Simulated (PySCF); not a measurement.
Orbital gap (eV) of eight compounds of closed-shell metals: PBE beside PBE0, computed with PySCF for isolated molecules in the bases named; differences from unrounded values. The eight are the first of their class met in an unordered collection, after screening for sound electronic states; none was chosen by its value. Each molecule has one DFT geometry for both levels.

```json
[
 {"molecule": "Al(Me)(SiH3)2 (CH₉AlSi₂), SMILES [CH3][Al]([SiH3])[SiH3]", "basis": "def2-TZVP", "PBE0": "5.01", "PBE": "3.26", "difference": "-1.75"},
 {"molecule": "CH7AlO2Si, SMILES C[O][AlH][O][SiH3]", "basis": "def2-TZVP", "PBE0": "7.88", "PBE": "5.59", "difference": "-2.28"},
 {"molecule": "Al(H)2(OH)(MeCN) (C2H6AlNO), SMILES CC#N.[OH][AlH2] (of its parts, which are bonded in the computed structure), neutral, multiplicity 1", "basis": "def2-TZVP", "PBE0": "6.02", "PBE": "3.71", "difference": "-2.31"},
 {"molecule": "GaF2Br, SMILES [F][Ga]([Br])[F]", "basis": "def2-TZVPD", "PBE0": "7.08", "PBE": "4.79", "difference": "-2.28"},
 {"molecule": "Ga(NH2)3 (GaH6N3), SMILES [NH2][Ga]([NH2])[NH2]", "basis": "def2-TZVP", "PBE0": "6.88", "PBE": "4.58", "difference": "-2.29"},
 {"molecule": "C2H6AlFO2, SMILES C[O][Al]([F])[O]C", "basis": "def2-TZVP", "PBE0": "7.59", "PBE": "5.14", "difference": "-2.45"},
 {"molecule": "C2H8AlN, SMILES [CH3][Al]([CH3])[NH2]", "basis": "def2-TZVP", "PBE0": "7.50", "PBE": "5.37", "difference": "-2.12"},
 {"molecule": "Ga(Cl)2(OH)(NH3) (Cl2GaH4NO), SMILES N.[OH][Ga]([Cl])[Cl] (of its parts, which are bonded in the computed structure), neutral, multiplicity 1", "basis": "def2-TZVP", "PBE0": "7.78", "PBE": "5.26", "difference": "-2.51"}
]
```

PBE lies below PBE0 in 8 and above it in 0 of the eight; the mean signed difference is -2.25 and the largest -2.51 eV.
